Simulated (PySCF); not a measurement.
Compound: RuCp(CO)2(OH), C₇H₆O₃Ru (singlet state).
Z-matrix (Å and degrees, PBE0-D3(BJ)/def2-SVP geometry), rows numbered from 1:
```
Ru
C   1  2.2684
C   2  1.4176  1   72.49
C   3  1.4181  1   71.18  2   118.82
C   4  1.4394  1   69.93  3   116.61
C   5  1.4190  1   71.47  4   116.53
H   2  1.0881  1  123.37  3   122.29
H   3  1.0889  1  119.07  2  -120.51
H   4  1.0881  1  123.31  3  -122.19
H   5  1.0891  1  122.85  4  -122.18
H   6  1.0890  1  123.08  2   122.16
C   1  1.8524  2  101.22  3  -157.22
O  12  1.1473  1  176.77  2   -42.47
C   1  1.8524  2  158.23  3    76.97
O  14  1.1473  1  176.84  2     7.02
O   1  2.0204  2  102.76  3   -60.86
H  16  0.9619  1  110.66  2  -149.77
```

NICS = −σ at a ghost point: NICS(0) at the centroid of the ring atoms, NICS(1) 1 Å to either side along the normal of their mean plane, zz for the tensor component along that normal. Level: GIAO B3LYP/pcSseg-1 (def2-TZVP on Ru) (PySCF, non-relativistic apart from core potentials, gas phase) on the PBE0-D3(BJ)/def2-SVP geometry, one conformer. Atoms past krypton carry core potentials. Spin–orbit coupling is left out although an atom past zinc is present.

Ring bond lengths (Å): C2–C3 1.418, C3–C4 1.418, C4–C5 1.439, C5–C6 1.419, C6–C2 1.439.

**Question.** What do the NICS probes read (ppm)?

**Answer.** 
```tsv
ring	type	NICS(0)	NICS(1), two faces	NICS(1)zz, two faces	rms pucker (Å)	centre to ring atoms, mean (Å)
C2–C3–C4–C5–C6	5-membered carbocycle	-22.7	-11.2 / -44.5	-26.9 / 6.8	0.00	1.21
```

**Question.** What do they say, and how far can they be read as aromaticity?

**Answer.** 
- C2–C3–C4–C5–C6: mean NICS(1)zz -10.0 ppm, shielded. C2, C3, C4, C5, C6 have four or more neighbours; no verdict on aromaticity is drawn. The two faces differ by 33.7 ppm, so no symmetry operation interchanges them. NICS(0) lies 5 ppm above the mean NICS(1).

**Question.** What is the mean of the two in-plane components of NICS at the first NICS(1) probe listed for ring C2–C3–C4–C5–C6, 1 Å off the ring?

**Answer.** The isotropic value is a third of the trace: (3 × -11.2 − (-26.9))/2 = -3.3 ppm.

**Question.** How do the values depend on the level or the medium?

**Answer.** 
```json
{"level": "B3LYP/pcSseg-1 (def2-TZVP on Ru), gas", "NICS(0), C2–C3–C4–C5–C6": "-22.7", "mean NICS(1)zz, C2–C3–C4–C5–C6": "-10.0"}
{"level": "PBE0/pcSseg-1 (def2-TZVP on Ru), gas", "NICS(0), C2–C3–C4–C5–C6": "-23.2", "mean NICS(1)zz, C2–C3–C4–C5–C6": "-11.0"}
```

The geometry is the same throughout.

Wall time of the runs with 17 atoms in the input: B3LYP/pcSseg-1 Ru:def2-TZVP NMR shielding, 2.8 min; PBE0/pcSseg-1 Ru:def2-TZVP NMR shielding, 3.7 min. They ran on one thread of Intel Xeon at 2.5 GHz. The times give a sense of scale, and aren't a controlled comparison. The machines were shared with other jobs, which can slow a run.
